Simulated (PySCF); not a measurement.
C₅H₁₄BP.
Numbering: `[BH3-:1][P@H+:2]([CH2:3][CH3:4])[CH:5]1[CH2:6][CH2:7]1` (hydrogens: H8, H9, H10 on B1; H11 on P2; H12, H13 on C3; H14, H15, H16 on C4; H17 on C5; H18, H19 on C6; H20, H21 on C7)

All values: PBE0/def2-SVPD (PySCF, non-relativistic), on one gas-phase PBE0-D3(BJ)/def2-SVP geometry that isn't relaxed in the solvent. The solvent is an IEF-PCM continuum (cavity from Bondi-type radii × 1.2), and excitations are vertical TDDFT with non-equilibrium linear response and a frozen core. The model holds no explicit solvent molecules, cavitation or dispersion.

Gas-phase singlets (H = HOMO, L = LUMO):

```
state  E (eV)  λ (nm)      f         leading configurations
   S1   7.386     168  0.002   H→L 52%, H-2→L 31%, H-1→L 9%
   S2   7.465     166  0.012             H-1→L 58%, H→L 25%
   S3   7.549     164  0.021  H-2→L 56%, H-1→L 20%, H→L 14%
   S4   7.800     159  0.012         H-2→L+1 45%, H→L+1 36%
   S5   7.843     158  0.004         H→L+1 42%, H-2→L+1 40%
```

Task: Give the list for benzene (ε = 2.271), n² = 2.25.

Result: 
```
state  E (eV)  λ (nm)      f             leading configurations  change by rank (eV)
   S1   7.607     163  0.006                            H→L 90%               +0.221
   S2   7.766     160  0.036               H-1→L 62%, H-2→L 21%               +0.301
   S3   7.827     158  0.039               H-2→L 64%, H-1→L 22%               +0.278
   S4   7.976     155  0.043             H→L+1 73%, H-1→L+1 12%               +0.176
   S5   8.058     154  0.074  H→L+2 52%, H-1→L+2 26%, H-3→L 12%               +0.215
```

Task: How do the frontier levels move from gas to benzene?

Result: 
```tsv
orbital	gas (eV)	solvent (eV)	change (eV)
LUMO+2	0.99	1.00	+0.01
LUMO+1	0.76	0.94	+0.18
LUMO	0.31	0.53	+0.22
HOMO	-8.06	-8.14	-0.08
HOMO-1	-8.10	-8.23	-0.13
HOMO-2	-8.14	-8.27	-0.13
HOMO-3	-8.91	-8.78	+0.13
```

The HOMO–LUMO gap goes from 8.37 to 8.67 eV. Rows go by rank; for HOMO-2, HOMO-1, HOMO, LUMO+1 and LUMO+2 the atom shares or the degeneracy differ between the runs, so the row needn't follow one orbital.

Shape of the structure used: `[BH3-:1][P@H+:2]([CH2:3][CH3:4])[CH:5]1[CH2:6][CH2:7]1`: B1–P2–C3–C4 179°, B1–P2–C5–C6 41°.

Of two timed runs behind this (TDDFT PBE0/def2-SVPD; inputs of 21 atoms), the shorter took 52 s of wall time and the longer 5.9 min, on one thread of Arm Neoverse V2. The hosts were shared with other jobs, which can slow a run.
